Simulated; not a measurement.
`CCCCBr` + `C[NH][AlH2]` → `CC[N](C)[AlH2]` + `CCBr` at 400 K and 1 bar (substitution at a C–C bond).

Gas-phase electronic energies from the program, PBE0-D4/def2-TZVP geometries. CCSD(T)/CBS adds triple-zeta CCSD(T) − MP2 to the extrapolated MP2 energy (def2 sets, frozen cores). For Br outer-core shells are correlated without core-valence functions, which leaves a few kJ/mol of doubt a bond. Scalar relativity is left out up to krypton. Each species was taken in one conformer, which may not be the lowest.

```json
{"species": "`CCCCBr`", "CCSD(T)/CBS energy (Eh)": "-2730.96075", "H − E (kJ/mol)": "355.4", "S (J/(mol·K))": "382.3"}
{"species": "`C[NH][AlH2]`", "CCSD(T)/CBS energy (Eh)": "-338.38977", "H − E (kJ/mol)": "203.1", "S (J/(mol·K))": "318.3"}
{"species": "`CC[N](C)[AlH2]`", "CCSD(T)/CBS energy (Eh)": "-416.90182", "H − E (kJ/mol)": "362.9", "S (J/(mol·K))": "386.8"}
{"species": "`CCBr`", "CCSD(T)/CBS energy (Eh)": "-2652.43806", "H − E (kJ/mol)": "194.0", "S (J/(mol·K))": "306.4"}
```

H − E and S are ideal-gas, rigid-rotor, harmonic terms from PBE0-D4/def2-TZVP, for one conformer and one mirror image of each species. 1 Eh = 2625.50 kJ/mol, R = 8.31446 J/(mol·K).

Task: By hand: ΔE, ΔH, ΔS and ΔG.

Result: ΔE = (-416.90182) + (-2652.43806) − (-2730.96075) − (-338.38977) = 0.01064 Eh = 27.9 kJ/mol. Δ(H − E) = 362.9 + 194.0 − 355.4 − 203.1 = -1.6, so ΔH = 26.3 kJ/mol. ΔS = 386.8 + 306.4 − 382.3 − 318.3 = -7.4 J/(mol·K). ΔG = 26.3 − 400 × (-7.4)/1000 = 29.3 kJ/mol.

Task: By hand: the equilibrium constant, and the temperature at which ΔG would vanish if ΔH and ΔS stayed fixed.

Result: log₁₀ K = −ΔG/(RT ln 10) = -3.8. ΔH and −TΔS have one sign here, so there is no such temperature.

The number of gas molecules stays the same, so ΔS is small and ΔH decides. A doubt of 5 kJ/mol in ΔE shifts log₁₀ K by 0.7 here. Other conformers and mirror images would add mixing entropy, several J/(mol·K) or more a flexible species. These are equilibria of isolated gas molecules and say nothing of rates. Largest T1 diagnostic: 0.012 (customary marks: 0.02 for closed shells, 0.045 for open ones).

ΔS is within the doubt of such terms, so its sign, and with it that verdict, could turn.

Wall-clock times of runs on species here (8 to 15 atoms): PBE0-D4/def2-TZVP relaxation (4 runs), 15 to 28 s each on 2 to 4 threads, plus one NVIDIA H100 GPU for one of the runs; PBE0-D4/def2-TZVP vibrational analysis (4 runs), 60 s to 3 min each on 2 to 4 threads, plus one NVIDIA H100 GPU for one of the runs. The processor was AMD EPYC 7R13 (where recorded). Some hosts and some GPUs were shared, and the program was a development build.
